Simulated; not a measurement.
Mulliken charges of C$_{2}$H$_{5}$BCl$_{2}$ (`BCC(Cl)Cl`) from PBE/def2-TZVPP (PBE0-D4/def2-TZVP geometry).

```json
{"atom": "B1", "x (Å)": "-1.071", "y (Å)": "-0.610", "z (Å)": "0.866", "charge (e)": "-0.084"}
{"atom": "C2", "x (Å)": "0.348", "y (Å)": "-0.407", "z (Å)": "0.259", "charge (e)": "-0.145"}
{"atom": "C3", "x (Å)": "0.482", "y (Å)": "0.739", "z (Å)": "-0.709", "charge (e)": "0.044"}
{"atom": "Cl4", "x (Å)": "-0.506", "y (Å)": "0.431", "z (Å)": "-2.158", "charge (e)": "-0.109"}
{"atom": "Cl5", "x (Å)": "2.175", "y (Å)": "1.026", "z (Å)": "-1.175", "charge (e)": "-0.114"}
{"atom": "H6", "x (Å)": "-1.310", "y (Å)": "-1.614", "z (Å)": "1.469", "charge (e)": "0.031"}
{"atom": "H7", "x (Å)": "-1.903", "y (Å)": "0.247", "z (Å)": "0.801", "charge (e)": "0.036"}
{"atom": "H8", "x (Å)": "0.747", "y (Å)": "-1.325", "z (Å)": "-0.185", "charge (e)": "0.107"}
{"atom": "H9", "x (Å)": "0.999", "y (Å)": "-0.213", "z (Å)": "1.129", "charge (e)": "0.094"}
{"atom": "H10", "x (Å)": "0.120", "y (Å)": "1.676", "z (Å)": "-0.293", "charge (e)": "0.139"}
```

Question: By hand: the dipole of these point charges (1 e Å = 4.8032 D).

Answer: Σ q r = (-0.051, 0.009, 0.348) e Å, of length 0.352 e Å = 1.69 D.

Question: How does the dipole of the full density compare? (Estimate.)

Answer: The calculation gave: (-0.032, -0.051, 0.350) e Å, 1.71 D; the point charges give 0.99 times that, at 10° from its direction.

Point charges leave out the atoms' own dipoles, such as those of lone pairs, and Mulliken's split depends on the basis, so the close match here is no proof of good charges.

Wall times of runs on this molecule (10 atoms): PBE0-D4/def2-TZVPP single point, 3.3 s; PBE0-D4/def2-TZVP relaxation, 34 s; PBE0-D4/def2-TZVP vibrational analysis, 2.4 min. They ran on 4 threads of Arm Neoverse V1. The hosts were shared with other jobs. The program was a development build.
